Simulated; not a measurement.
Starting geometry of a relaxation: Al2(mu-H)2(OH)4 (intended: bonds 1 Al–Al, 2 Al–H, 4 Al–O, 4 H–O), torsions set: O4-Al1-Al2-O9 = 0 deg.

```xyz
12

Al     1.2683    -0.0919    -0.0146
Al    -1.2725     0.0943     0.0460
H     -0.0866     1.2141    -0.2363
O      2.0281     0.0037     1.4311
H      2.4064     0.0841     2.2932
O      1.9362     0.0090    -1.5054
H      2.2113     0.0144    -2.4076
H      0.0742    -1.2350     0.0138
O     -1.9511     0.2948     1.5207
H     -2.2198     0.4363     2.4150
O     -2.0262    -0.3032    -1.3513
H     -2.3680    -0.5209    -2.2045
```
Charge 0, spin multiplicity 1.

Task: Where does a relaxation with PBE0/def2-TZVP, restricted take it?

Result: After 18 energy evaluations the energy has fallen by 14.6 kcal/mol and the skeleton is kept: the two lopsided Al–H–Al bridges of the start become symmetric. The longer arm of each bridge, not listed among the intended bonds, shortens: Al1–H3 (1.89 → 1.74 Å), Al2–H8 (1.89 → 1.74 Å). The end point (D2): minimum.

Final geometry:
```xyz
12

Al     1.2865     0.0105    -0.0447
Al    -1.2862    -0.0105     0.0440
H     -0.0138     1.1669    -0.1276
O      2.1641     0.2458     1.3768
H      1.9144     0.8189     2.0971
O      2.0728    -0.2110    -1.5207
H      1.7857    -0.7872    -2.2243
H      0.0139    -1.1672     0.1236
O     -2.0656     0.0691     1.5381
H     -1.7663    -0.3416     2.3451
O     -2.1701    -0.1031    -1.3899
H     -1.9351     0.3090    -2.2173
```

Another start of this set ends 18.9 kcal/mol lower at this level (bonds 1 Al–Al, 3 Al–H, 5 Al–O, 4 H–O; C1). Bonds are judged by distance (1.2 times the sum of covalent radii, 1.32 for bridging hydrogen, 1.5 where pieces are held stiffly; atoms across a flat four-ring of two O, N, S or halogen bridges, and doubly bridged s-block atoms, are not joined).
